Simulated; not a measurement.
Species: the curium ion Cm2+. Configuration: [Rn] 5f7.5 7s0.5 (fractional occupations, a model configuration). Method: Dirac Kohn-Sham, BLYP, spin-unpolarised, spherical densities, finite nucleus; open shells are shared between the two j in proportion to 2j + 1; Fermi nuclear charge, rms radius 5.8153 fm; computed with a radial shooting solver on a logarithmic mesh with Libxc functionals.

Radial electron density D(r) = 4 pi r^2 rho(r):

r (bohr)  D(r) (e/bohr)
0.001143          34.18
0.001575          49.86
0.002151          69.81
0.002939          93.77
0.004047          119.8
0.005529          141.4
0.007553          152.3
0.0104            148.4
0.01421           136.3
0.01941           135.4
0.02673           159.9
0.03652           186.3
0.0499            175.8
0.06872           152.4
0.09388           174.2
0.1282            174.5
0.1766            121.4
0.2413            129.8
0.3296            117.1
0.4539            57.73
0.6202            44.63
0.8472            32.24
1.167             17.84
1.594             9.909
2.178             3.688
2.999            0.8459
4.097            0.1782
5.597           0.02504
7.708          0.001022

D(r) has 4 maxima, at r = 0.00812, 0.0396, 0.111, 0.272 bohr, and minima at 0.0169, 0.0698, 0.196 bohr, inside which lie 2.09, 10.87, 30.29 electrons.

Cost: the calculation behind this took 0.27 s (wall time) on one thread (processor not recorded).
